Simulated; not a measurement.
`OBC(F)Cl` + H₂ → `BO` + `FCCl` at 500 K and 1 bar (hydrogenolysis of a B–C bond).

Calculated with an electronic-structure code (gas phase, PBE0-D4/def2-TZVP geometries, no zero-point term in ΔE). CCSD(T)/CBS adds triple-zeta CCSD(T) − MP2 to the extrapolated MP2 energy (def2 sets, frozen cores). This one scheme is used for every species. Each species was taken in one conformer, which may not be the lowest.

| species | CCSD(T)/CBS energy (Eh) | H − E (kJ/mol) | S (J/(mol·K)) |
| --- | --- | --- | --- |
| `OBC(F)Cl` | -699.43644 | 166.4 | 370.1 |
| H₂ | -1.17544 | 41.0 | 145.5 |
| `BO` | -101.80414 | 113.6 | 256.0 |
| `FCCl` | -598.81139 | 104.1 | 292.1 |

H − E and S are ideal-gas, rigid-rotor, harmonic terms from PBE0-D4/def2-TZVP, for one conformer and one mirror image of each species. For small species the MP2-based limit differs from directly extrapolated CCSD(T) by up to some mEh (0.8 for H₂); such offsets cancel only in part. 1 Eh = 2625.50 kJ/mol, R = 8.31446 J/(mol·K).

**Question.** By hand: ΔE, ΔH, ΔS and ΔG.

**Answer.** ΔE = (-101.80414) + (-598.81139) − (-699.43644) − (-1.17544) = -0.00365 Eh = -9.6 kJ/mol. Δ(H − E) = 113.6 + 104.1 − 166.4 − 41.0 = 10.3, so ΔH = 0.7 kJ/mol. ΔS = 256.0 + 292.1 − 370.1 − 145.5 = 32.5 J/(mol·K). ΔG = 0.7 − 500 × (32.5)/1000 = -15.6 kJ/mol.

**Question.** By hand: the equilibrium constant, and the temperature at which ΔG would vanish if ΔH and ΔS stayed fixed.

**Answer.** log₁₀ K = −ΔG/(RT ln 10) = 1.6. ΔG = 0 at ΔH/ΔS = 22 K, though so small a ΔH makes that figure unsure.

TΔS isn't small against ΔH here. A doubt of 5 kJ/mol in ΔE shifts log₁₀ K by 0.5 here. Other conformers and mirror images would add mixing entropy, several J/(mol·K) or more a flexible species. These are equilibria of isolated gas molecules and say nothing of rates. Largest T1 diagnostic: 0.014 (customary marks: 0.02 for closed shells, 0.045 for open ones).

Wall-clock times of runs on species here (2 to 8 atoms): PBE0-D4/def2-TZVP relaxation (3 runs), 0.15 to 39 s each on 2 threads; PBE0-D4/def2-TZVP vibrational analysis (4 runs), 0.15 s to 2.3 min each on 2 to 4 threads. They ran on Arm Neoverse V1 or Arm Neoverse V2 (where recorded). Some hosts were shared, and the program was a development build.
